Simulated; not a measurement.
Fr2.875+, 84.125 electrons, occupied as [Xe] 4f14 5d10 6s(up 1, down 0.125) 6p5 (fractional occupations, a model configuration).

All-electron calculation, scalar-relativistic Kohn-Sham, PBE, spin-polarised, spherical densities, point nucleus; open shells are filled with parallel spins first (spin-orbit coupling, left out, can overturn this in heavy ions). Program: a radial shooting solver on a logarithmic mesh with Libxc functionals.

Energy parts (Ry):
| part | energy |
|---|---|
| total | -48512.1854 |
| kinetic | 55902.1638 |
| electron-nucleus | -121736.0958 |
| Hartree | 18175.7324 |
| exchange-correlation | -853.9858 |

Orbitals (lengths in bohr, moments of r in powers of bohr; r(90%) holds 90 % of the orbital's charge):
| orbital | occ. | eigenvalue (Ry) | <r> | r(90%) | <1/r> |
|---|---|---|---|---|---|
| 1s up | 1 | -7456.351 | 0.01479 | 0.0272 | 111.6 |
| 1s down | 1 | -7456.345 | 0.01479 | 0.0272 | 111.6 |
| 2s up | 1 | -1365.725 | 0.06218 | 0.0969 | 26.25 |
| 2s down | 1 | -1365.723 | 0.06218 | 0.0969 | 26.25 |
| 2p up | 3 | -1154.203 | 0.05719 | 0.0934 | 22.50 |
| 2p down | 3 | -1154.200 | 0.05719 | 0.0934 | 22.50 |
| 3s up | 1 | -338.4477 | 0.1604 | 0.235 | 9.709 |
| 3s down | 1 | -338.4443 | 0.1604 | 0.235 | 9.709 |
| 3p up | 3 | -278.8633 | 0.1635 | 0.245 | 8.639 |
| 3p down | 3 | -278.8596 | 0.1635 | 0.245 | 8.639 |
| 3d up | 5 | -222.8486 | 0.1484 | 0.230 | 8.064 |
| 3d down | 5 | -222.8453 | 0.1484 | 0.230 | 8.064 |
| 4s up | 1 | -83.45747 | 0.3501 | 0.501 | 4.211 |
| 4s down | 1 | -83.45192 | 0.3501 | 0.501 | 4.211 |
| 4p up | 3 | -63.96421 | 0.3751 | 0.542 | 3.747 |
| 4p down | 3 | -63.95816 | 0.3751 | 0.542 | 3.747 |
| 4d up | 5 | -42.89236 | 0.3914 | 0.580 | 3.380 |
| 4d down | 5 | -42.88551 | 0.3913 | 0.580 | 3.381 |
| 4f up | 7 | -20.01951 | 0.3971 | 0.621 | 3.019 |
| 4f down | 7 | -20.01217 | 0.3970 | 0.621 | 3.019 |
| 5s up | 1 | -18.36283 | 0.7494 | 1.06 | 1.842 |
| 5s down | 1 | -18.34875 | 0.7493 | 1.06 | 1.842 |
| 5p up | 3 | -12.60711 | 0.8469 | 1.21 | 1.589 |
| 5p down | 3 | -12.59106 | 0.8461 | 1.21 | 1.590 |
| 5d up | 5 | -6.27971 | 1.030 | 1.51 | 1.276 |
| 5d down | 5 | -6.24724 | 1.025 | 1.50 | 1.281 |
| 6s up | 1 | -4.02858 | 1.703 | 2.42 | 0.7631 |
| 6s down | 0.125 | -3.92102 | 1.703 | 2.42 | 0.7651 |
| 6p up | 3 | -2.70954 | 2.060 | 2.94 | 0.6202 |
| 6p down | 2 | -2.60472 | 2.077 | 2.98 | 0.6153 |

The highest occupied level is 6p down at -35.439 eV. Spin moment in Bohr magnetons: 1.875.

Time and hardware: the run behind this took 0.44 s of wall time on one thread (processor not recorded).
